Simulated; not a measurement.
All-electron atom: Sm4+ in [Xe] 4f4 (the NIST ground configuration).

All-electron calculation, scalar-relativistic Kohn-Sham, SOGGA, spin-polarised, spherical densities, point nucleus; open shells are filled with parallel spins first (spin-orbit coupling, left out, can overturn this in heavy ions). Program: a radial shooting solver on a logarithmic mesh with Libxc functionals.

Energy parts (eV):
total: -283546.90
kinetic: 303118.63
electron-nucleus: -687461.82
Hartree: 107039.33
exchange-correlation: -6243.04

Orbitals (lengths in bohr, moments of r in powers of bohr):
| orbital | occ. | eigenvalue (eV) | <r^4> | <r> |
|---|---|---|---|---|
| 1s up | 1 | -46710.96 | 1.318e-06 | 0.02275 |
| 1s down | 1 | -46710.96 | 1.318e-06 | 0.02275 |
| 2s up | 1 | -7677.151 | 0.0002123 | 0.09704 |
| 2s down | 1 | -7677.116 | 0.0002123 | 0.09704 |
| 2p up | 3 | -6854.420 | 0.0001574 | 0.08549 |
| 2p down | 3 | -6854.396 | 0.0001574 | 0.08549 |
| 3s up | 1 | -1725.054 | 0.008351 | 0.2551 |
| 3s down | 1 | -1723.515 | 0.008330 | 0.2550 |
| 3p up | 3 | -1467.908 | 0.008736 | 0.2535 |
| 3p down | 3 | -1466.379 | 0.008710 | 0.2533 |
| 3d up | 5 | -1119.402 | 0.007056 | 0.2312 |
| 3d down | 5 | -1118.218 | 0.007024 | 0.2310 |
| 4s up | 1 | -386.1362 | 0.2051 | 0.5774 |
| 4s down | 1 | -382.4752 | 0.2052 | 0.5773 |
| 4p up | 3 | -301.2544 | 0.2670 | 0.6103 |
| 4p down | 3 | -297.6136 | 0.2675 | 0.6103 |
| 4d up | 5 | -182.0711 | 0.4180 | 0.6631 |
| 4d down | 5 | -178.4724 | 0.4217 | 0.6638 |
| 4f up | 4 | -53.1672 | 1.745 | 0.8403 |
| 4f down | 0 | -49.8827 | 1.970 | 0.8569 |
| 5s up | 1 | -87.8447 | 5.754 | 1.337 |
| 5s down | 1 | -86.0104 | 5.988 | 1.350 |
| 5p up | 3 | -65.4592 | 9.724 | 1.513 |
| 5p down | 3 | -64.0786 | 10.20 | 1.531 |

The highest occupied level is 4f up at -53.167 eV. The density falls to 0.001 e/bohr^3 at r = 3.15 bohr. Spin moment in Bohr magnetons: 4. Summed over all electrons, <r^2> = 32.87 bohr^2, which gives a Langevin (diamagnetic) susceptibility term of -26 x 10^-6 cm^3/mol. For comparison, the ionisation energy in NIST's Atomic Spectra Database is 62.7 eV (semi-empirical). In exact Kohn-Sham theory the highest level is minus the ionisation energy, but local and semilocal functionals leave it too shallow, through self-interaction and a potential that decays too fast; potentials with the right tail come closer.

The run behind this took 0.36 s (wall time) on one thread (processor not recorded).
